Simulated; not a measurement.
Frontier orbitals of C₂H₆SSi (`C=C([SiH3])S`).

Total charge 0; spin multiplicity 1. Geometry: relaxed with PBE0-D4/def2-TZVP. It is one conformer, not always the lowest. Basis def2-TZVPP.

| functional | HOMO (eV) | LUMO (eV) | gap (eV) |
| --- | --- | --- | --- |
| PBE | -5.62 | -1.49 | 4.13 |
| r2SCAN | -5.82 | -1.32 | 4.50 |
| PBE0 | -6.69 | -0.55 | 6.14 |
| B3LYP | -6.47 | -0.74 | 5.73 |
| r2SCAN0 | -6.83 | -0.45 | 6.38 |
| HSE06 (plane-wave form) | -6.29 | -0.93 | 5.36 |
| BHLYP | -7.61 | 0.55 | 8.16 |
| ωB97M-V | -8.81 | 1.53 | 10.34 |

Against PBE, PBE0 changes HOMO and LUMO by −1.07 and +0.94 eV, ωB97M-V by −3.19 and +3.02 eV. A gap of 4.13 eV thus becomes 10.34 eV for the same molecule, so an orbital gap means little without its functional. A positive LUMO is unbound and depends on the basis.

B3LYP here is the variant with VWN-RPA as its local correlation; programs differ in this.

Wall-clock times of runs on this molecule (10 atoms): PBE0-D4/def2-TZVPP single point, 4.2 s; PBE0-D4/def2-TZVP vibrational analysis, 2.9 min. They ran on 2 threads of Arm Neoverse V2. The hosts were shared, so the times are rough. The program was a development build.
